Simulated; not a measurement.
Reactions of `BC(Cl)C(=C)F`.

Gas-phase electronic energies from the program, PBE0-D4/def2-TZVP geometries. CBS: MP2 limit from def2 TZ/QZ plus the TZ coupled-cluster correction, frozen cores. This one scheme is used for every species. For Br outer-core shells are correlated without core-valence functions, which leaves a few kJ/mol of doubt a bond. Scalar relativity is left out up to krypton. Each species was taken in one conformer, which may not be the lowest. Close contacts that the SMILES don't draw, and that count in the energies: Cl···B 2.12 Å in `BC(Cl)C(=C)F`; Cl···B 2.13 Å in `BC(C)Cl`.

(1) Order these by ΔE at CCSD(T)/CBS, lowest first. (Estimate.)
A. `BC(Cl)C(=C)F` + CH₄ → `BC(C)Cl` + `C=CF`
B. `BC(Cl)C(=C)F` + HBr → `C=C(F)Br` + `BCCl`
C. `BC(Cl)C(=C)F` + `CBS` → `BSBC` + `C=C(F)CCl`
D. `BC(Cl)C(=C)F` + `C=CS` → `BSC=C` + `C=C(F)CCl`
E. `BC(Cl)C(=C)F` + `CO[SiH2]N` → `BN[SiH2]OC` + `C=C(F)CCl`

Largest T1 diagnostic: 0.014, for `BSC=C`.

Answers

(1) E (-117.6 kJ/mol), D (-93.7 kJ/mol), C (-57.1 kJ/mol), A (+18.1 kJ/mol), B (+52.7 kJ/mol).

Wall times of runs on species here: PBE0-D4/def2-TZVP vibrational analysis (10 runs), 1.7 s to 6.2 min each. They ran on 2 to 4 threads of various AMD EPYC, Arm Neoverse and Intel Xeon processors (where recorded). Some shared hosts; development build.
